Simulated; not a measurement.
Cost against result

The pair of F⁻ (SMILES [F-], atom 1) and CHF₃ (SMILES FC(F)F, atoms 2–6), both closed shells, in one local arrangement (a lower one may exist), relaxed at PBE0-D4/def2-TZVPD:

```xyz
6
angstrom
F 0.0560 0.2764 -2.2503
F -0.0317 1.1287 1.0472
C -0.0089 -0.0441 0.3589
F 1.0628 -0.7244 0.8470
F -1.0980 -0.7341 0.7920
H 0.0198 0.0976 -0.7948
```

Interaction energies are counterpoise-corrected; the time is that of the whole pair.

Computed with an electronic-structure code (basis: as named in each row); correlated methods freeze the cores. B3LYP uses VWN-RPA correlation. Extrapolation: Hartree–Fock as exp(−7.88 √X), correlation as X^−2.97.

Times are rough, for one single point on 4 threads of a shared host (Arm Neoverse V1).

The estimate by CCSD(T) at an estimated basis limit (MP2 extrapolated from triple and quadruple zeta, plus CCSD(T) − MP2 in triple zeta) is -132.7 kJ/mol.

```json
{"method": "HF", "basis": "STO-3G", "time (s)": "under 1", "interaction energy (kJ/mol)": "-150.2", "method less estimate": "-17.5"}
{"method": "PBE-D4", "basis": "STO-3G", "time (s)": "under 1", "interaction energy (kJ/mol)": "-139.6", "method less estimate": "-6.9"}
{"method": "SPW92", "basis": "def2-SVP", "time (s)": "under 1", "interaction energy (kJ/mol)": "-173.6", "method less estimate": "-40.9"}
{"method": "B3LYP-D4", "basis": "6-31G", "time (s)": "under 1", "interaction energy (kJ/mol)": "-174.1", "method less estimate": "-41.4"}
{"method": "PBE-D4", "basis": "def2-SVP", "time (s)": "under 1", "interaction energy (kJ/mol)": "-147.9", "method less estimate": "-15.2"}
{"method": "PBE0-D4", "basis": "def2-SVP", "time (s)": "under 1", "interaction energy (kJ/mol)": "-157.5", "method less estimate": "-24.8"}
{"method": "CCSD(T)", "basis": "def2-SVP", "time (s)": "1", "interaction energy (kJ/mol)": "-134.1", "method less estimate": "-1.5"}
{"method": "PBE-D4", "basis": "def2-TZVPPD", "time (s)": "1", "interaction energy (kJ/mol)": "-128.4", "method less estimate": "4.3"}
{"method": "revPBE-D4", "basis": "def2-TZVPPD", "time (s)": "2", "interaction energy (kJ/mol)": "-120.1", "method less estimate": "12.6"}
{"method": "BLYP-D4", "basis": "def2-TZVPPD", "time (s)": "2", "interaction energy (kJ/mol)": "-122.6", "method less estimate": "10.1"}
{"method": "PBE0-D4", "basis": "def2-TZVPPD", "time (s)": "2", "interaction energy (kJ/mol)": "-136.2", "method less estimate": "-3.5"}
{"method": "B3LYP-D4", "basis": "def2-TZVPPD", "time (s)": "2", "interaction energy (kJ/mol)": "-131.9", "method less estimate": "0.8"}
{"method": "wB97M-V", "basis": "def2-SVP", "time (s)": "2", "interaction energy (kJ/mol)": "-150.3", "method less estimate": "-17.6"}
{"method": "HSE06-D4", "basis": "def2-TZVPPD", "time (s)": "2", "interaction energy (kJ/mol)": "-136.1", "method less estimate": "-3.4"}
{"method": "r2SCAN-D4", "basis": "def2-TZVPPD", "time (s)": "3", "interaction energy (kJ/mol)": "-133.0", "method less estimate": "-0.3"}
{"method": "B2PLYP", "basis": "def2-TZVPPD", "time (s)": "4", "interaction energy (kJ/mol)": "-127.7", "method less estimate": "5.0"}
{"method": "wB97X-V", "basis": "def2-TZVPPD", "time (s)": "5", "interaction energy (kJ/mol)": "-130.8", "method less estimate": "1.9"}
{"method": "wB97M-V", "basis": "def2-TZVPPD", "time (s)": "6", "interaction energy (kJ/mol)": "-131.9", "method less estimate": "0.8"}
{"method": "B97M-V", "basis": "def2-TZVPPD", "time (s)": "6", "interaction energy (kJ/mol)": "-127.3", "method less estimate": "5.4"}
{"method": "MP2", "basis": "def2-QZVPPD", "time (s)": "10", "interaction energy (kJ/mol)": "-128.2", "method less estimate": "4.5"}
{"method": "CCSD(T)", "basis": "def2-TZVPPD", "time (s)": "46", "interaction energy (kJ/mol)": "-126.6", "method less estimate": "6.1"}
```

No T1 diagnostic of these runs exceeds 0.023.
